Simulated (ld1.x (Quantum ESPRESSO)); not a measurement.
PBE TM dataset for Dy (Z = 66), fully relativistic all-electron reference.

- Element: dysprosium
- Generator: ld1.x (Quantum ESPRESSO) 7.5
- Type: norm-conserving Troullier–Martins (Kleinman–Bylander form)
- Functional: PBE
- Relativity: fully relativistic
- Frozen core: [Kr] 4d10 4f9
- Valence charge: 11
- Reference configuration: 5s2 5p6 5d1 6s2 6p0
- Partial waves: 5s (bound): rc 1.35 bohr; 5p (bound): rc 1.55 bohr; 5d (bound): rc 2.25 bohr
- Local potential: the d channel
- Core correction: Bessel-smoothed model core inside 1.35 bohr

Open shells are filled in proportion to 2j + 1 (rel_dist='average').

Occupied shells without a wave of their own: 6s. They enter only through the test configuration that unscreens the potential, and ld1.x also counts them in the model core charge.

All-electron outer shells of the reference configuration (PBE, scalar-relativistic, ld1.x):

| shell | level (eV) | outermost node (bohr) | outermost maximum (bohr) |
| --- | --- | --- | --- |
| 4d | -160.08 | 0.26 | 0.53 |
| 5s | -52.83 | 0.63 | 1.14 |
| 5p | -28.51 | 0.67 | 1.30 |
| 4f | -9.19 | – | 0.53 |
| 6s | -4.26 | 1.54 | 3.31 |
| 5d | -2.31 | 0.76 | 1.91 |
| 6p | -1.33 | 1.86 | 4.47 |

Question: Is a potential produced?

Answer: No. ld1.x (Quantum ESPRESSO) 7.5 stopped with "run_pseudo: Errors in PS-KS equation": the pseudo-atom solver did not find the valence states with the expected number of nodes, which is the usual sign of a ghost state. Before that it printed "Warning: n=2, l=0 expected 1 nodes, found 2".

The run behind this lasted 1.9 s of wall time on one thread (processor not recorded).
